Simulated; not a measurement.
Species: Fm1.375+. Configuration: [Ne] 3s2 3p(up 3, down 2.625) 3d10 4s2 4p6 4d10 4f14 5s2 5p6 5d10 5f12 6s2 6p6 7s1 (fractional occupations, a model configuration). Method: scalar-relativistic Kohn-Sham, PBEsol, spin-polarised, spherical densities, point nucleus; open shells are filled with parallel spins first (spin-orbit coupling, left out, can overturn this in heavy ions); computed with a radial shooting solver on a logarithmic mesh with Libxc functionals.

X-ray form factor f0, the Fourier transform of the density (f0(0) = 98.625):

| sin(theta)/lambda (1/angstrom) | f0 (electrons) |
|---|---|
| 0.05 | 97.496 |
| 0.1 | 94.464 |
| 0.15 | 90.264 |
| 0.2 | 85.527 |
| 0.25 | 80.656 |
| 0.3 | 75.910 |
| 0.4 | 67.346 |
| 0.5 | 60.263 |
| 0.6 | 54.459 |
| 0.8 | 45.526 |
| 1 | 38.951 |
| 1.25 | 32.726 |
| 1.5 | 27.733 |
| 2 | 20.134 |

Time and hardware: the run behind this needed 0.39 s (wall time) on one thread (processor not recorded).
